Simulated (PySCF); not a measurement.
**Computed structure and properties of [No(NH3)]2+**

System: [No(NH3)]2+ (singlet); start: template (C3v). Method: PySCF 2.14.0, RKS PBE0, No Stuttgart RSC 1997 with ECP60, N def2-SVP, H def2-SVP; non-relativistic Hamiltonian with scalar-relativistic core potentials where named; density fitting; no spin-orbit coupling.

Input of the relaxation:

```python
mol = gto.M(atom='''
No     0.00000     0.00000    -0.16702
N     -0.00000    -0.00000     2.47098
H      0.93916     0.00004     2.86898
H     -0.46961     0.81332     2.86898
H     -0.46955    -0.81335     2.86898''',
    basis={'No': 'Stuttgart RSC 1997', 'N': 'def2-SVP', 'H': 'def2-SVP'},
    ecp={'No': 'Stuttgart RSC 1997'},
    charge=2, spin=0)
mf = dft.RKS(mol, xc='PBE0')
mf.grids.atom_grid = (50, 194)  # f atoms: unpruned, at least (60, 302)
mf = mf.density_fit()  # fitting sets: No AutoAux, N def2-universal-JKFIT, H def2-universal-JKFIT
mf.conv_tol = 1e-08; mf.max_cycle = 55
mf.kernel(dm0)  # dm0: converged density of the start geometry
# quasi-Newton relaxation in Cartesian coordinates to a largest gradient under 0.00045 Eh/bohr, steps kept in the point group
```

Run from Python with OMP_NUM_THREADS=2; the lines above give its settings. Where DIIS fails, smearing, a level shift and second-order steps follow.
It took 28 s on 2 threads of Arm Neoverse V2, with other jobs on the host, from the converged density of the start.

Course of the relaxation:

```
step  energy above end (eV)  largest force component within the symmetry (eV/Å)
   0                 0.1167                                               1.568
   1                 0.0507                                               0.690
   2                 0.0065                                               0.649
   3                 0.0008                                               0.121
   4                 0.0000                                               0.013
   5                 0.0000                                               0.000
```

Relaxed geometry (C3v):

```xyz
5

No    0.0000    0.0000   -0.0230
N     0.0000    0.0000    2.4077
H     0.9349    0.0000    2.8421
H    -0.4675    0.8097    2.8421
H    -0.4674   -0.8097    2.8421
```

```csv
contact,Å
No1–N2 (NH3),2.431
```

On the finer grid (75, 302):

```yaml
HOMO: -19.66 eV
LUMO: -12.84 eV
Dipole_about_the_centre_of_mass: 3.84 D
Set_of_Mulliken_populations_of_No1_outside_the_core_potential: s 4.13, p 12.03, d 10.12, f 14.00
D3_BJ_dispersion_energy_not_in_the_energies: -0.074 eV
```

```csv
atom,Mulliken (e),Löwdin (e),spin (e)
No1,1.72,1.61,0.00
N2,-0.39,-0.03,0.00
H3,0.22,0.14,0.00
H4,0.22,0.14,0.00
H5,0.22,0.14,0.00
```

A rough frequency check found all modes real, so this is a minimum.

Taking off one NH3 (charge 0, singlet; the rest: singlet) in vacuum, both parts rigid, costs 3.14 eV; the small basis without counterpoise inflates it. Parting with an electron moved from the ligand to the metal can be far cheaper, even downhill.

Rigid scan of NH3 along the line from its metal:

```csv
distance to N2 (Å),energy (eV)
2.13,0.445
2.23,0.172
2.33,0.038
2.43,0.000
2.53,0.029
2.63,0.104
2.83,0.333
```

One start shape was tried, so this needn't be the lowest isomer.

No other spin state of this charge was computed.
